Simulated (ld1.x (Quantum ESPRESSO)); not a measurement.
Building the ultrasoft potential for curium (PBE, scalar-relativistic).

curium, ultrasoft, made with ld1.x (Quantum ESPRESSO) 7.5 (PBE, scalar-relativistic). Core [Xe] 4f14 5d10 5f7, reference 6s2 6p6 6d1 7s2 7p0. Waves: 6s (bound): rcut 2.25, rcutus 2.50 bohr; 7s (bound): rcut 2.25, rcutus 2.50 bohr; 6p (bound): rcut 2.20, rcutus 2.35 bohr; 7p (bound, empty): rcut 2.20, rcutus 2.35 bohr; 6d (bound): rcut 2.00, rcutus 2.60 bohr; 6d channel at 3.05 Ry: rcut 2.00, rcutus 2.60 bohr. Local part: all-electron potential smoothed inside 2.00 bohr (lloc = -1). Core correction: none. Augmentation charge: PSQ, inside the norm-conserving radii.

All-electron outer shells of the reference configuration (PBE, scalar-relativistic, ld1.x):

```json
{"shell": "5d", "level (eV)": "-121.04", "outermost node (bohr)": "0.40", "outermost maximum (bohr)": "0.73"}
{"shell": "6s", "level (eV)": "-56.05", "outermost node (bohr)": "0.72", "outermost maximum (bohr)": "1.23"}
{"shell": "6p", "level (eV)": "-25.95", "outermost node (bohr)": "0.82", "outermost maximum (bohr)": "1.49"}
{"shell": "5f", "level (eV)": "-6.80", "outermost node (bohr)": "0.40", "outermost maximum (bohr)": "0.91"}
{"shell": "7s", "level (eV)": "-4.53", "outermost node (bohr)": "1.60", "outermost maximum (bohr)": "3.23"}
{"shell": "6d", "level (eV)": "-2.01", "outermost node (bohr)": "0.98", "outermost maximum (bohr)": "2.25"}
{"shell": "7p", "level (eV)": "-1.11", "outermost node (bohr)": "2.06", "outermost maximum (bohr)": "4.82"}
```

What the tests gave:

```json
{
  "Cutoffs needed": "15 Ry and 25 Ry (the cutoffs (Ry, on a coarse ladder) from which the occupation-weighted sum of valence levels, in a spherical-Bessel basis at the reference potential, stays within 10 and 1 mRy of its value at 400 Ry)",
  "Ghost test": "no extra level below or beside the all-electron valence levels (s, p, d, f tested) (spherical-Bessel basis up to 400 Ry, 20 bohr box)",
  "Configuration tests": "test run stopped at test 1 of 7 (negative rho)",
  "Lowest eigenvalue of the overlap operator": "0.05 (s channel)",
  "Density cutoff estimated by the generator": "104 Ry"
}
```

Generation and tests took about 1.2 s on one core of a shared server CPU.
